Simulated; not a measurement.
Results of a calculation; reference values are marked as such.
Species: Bk II. Configuration: [Rn] 5f9 7s1. Code: a radial shooting solver on a logarithmic mesh with Libxc functionals. Model: scalar-relativistic Kohn-Sham, Wu-Cohen GGA, spin-polarised, spherical densities, point nucleus; open shells are filled with parallel spins first (spin-orbit coupling, left out, can overturn this in heavy ions).

Normalised radial functions P(r) = r R(r), r in bohr:

| r | 6s up | 5f down |
|---|---|---|
| 0.002163 | 0.1198 | 0.0000 |
| 0.002538 | 0.1273 | 0.0000 |
| 0.002979 | 0.1339 | 0.0000 |
| 0.003468 | 0.1387 | 0.0000 |
| 0.004069 | 0.1418 | 0.0000 |
| 0.004775 | 0.1420 | 0.0000 |
| 0.005604 | 0.1383 | 0.0000 |
| 0.006576 | 0.1298 | 0.0000 |
| 0.007717 | 0.1154 | 0.0001 |
| 0.009056 | 0.0941 | 0.0001 |
| 0.01063 | 0.0653 | 0.0002 |
| 0.01237 | 0.0308 | 0.0004 |
| 0.01452 | -0.0124 | 0.0007 |
| 0.01704 | -0.0610 | 0.0012 |
| 0.01999 | -0.1113 | 0.0020 |
| 0.02346 | -0.1580 | 0.0035 |
| 0.02754 | -0.1939 | 0.0060 |
| 0.03231 | -0.2103 | 0.0100 |
| 0.03792 | -0.1985 | 0.0166 |
| 0.04415 | -0.1551 | 0.0263 |
| 0.0518 | -0.0745 | 0.0418 |
| 0.06079 | 0.0345 | 0.0648 |
| 0.07134 | 0.1531 | 0.0979 |
| 0.08372 | 0.2517 | 0.1431 |
| 0.09825 | 0.2950 | 0.2015 |
| 0.1153 | 0.2536 | 0.2718 |
| 0.1353 | 0.1193 | 0.3489 |
| 0.1575 | -0.0701 | 0.4190 |
| 0.1848 | -0.2738 | 0.4746 |
| 0.2169 | -0.3982 | 0.4926 |
| 0.2545 | -0.3704 | 0.4537 |
| 0.2987 | -0.1707 | 0.3444 |
| 0.3505 | 0.1420 | 0.1631 |
| 0.4114 | 0.4421 | -0.0762 |
| 0.4827 | 0.5870 | -0.3438 |
| 0.562 | 0.4973 | -0.5879 |
| 0.6595 | 0.1709 | -0.7949 |
| 0.7739 | -0.2865 | -0.9212 |
| 0.9082 | -0.7174 | -0.9578 |
| 1.066 | -0.9901 | -0.9157 |
| 1.251 | -1.0509 | -0.8184 |
| 1.468 | -0.9288 | -0.6915 |
| 1.722 | -0.7034 | -0.5565 |
| 2.005 | -0.4725 | -0.4346 |
| 2.353 | -0.2698 | -0.3211 |
| 2.761 | -0.1321 | -0.2267 |
| 3.24 | -0.0547 | -0.1536 |
| 3.803 | -0.0188 | -0.0994 |
| 4.463 | -0.0052 | -0.0602 |
| 5.237 | -0.0011 | -0.0335 |
| 6.146 | -0.0002 | -0.0170 |
| 7.154 | 0.0000 | -0.0081 |
| 8.396 | 0.0000 | -0.0032 |
| 9.853 | 0.0000 | -0.0011 |
| 11.56 | 0.0000 | -0.0003 |

6s up: eigenvalue -62.099 eV, 5 radial nodes at r = 0.0139, 0.0580, 0.149, 0.327, 0.702 bohr, <r> = 1.32 bohr, 90 % of the charge inside 1.89 bohr. 5f down: eigenvalue -8.410 eV, 1 radial node at r = 0.392 bohr, <r> = 1.26 bohr, 90 % of the charge inside 2.07 bohr.

The calculation behind this took 0.57 s of wall time on one thread (processor not recorded).
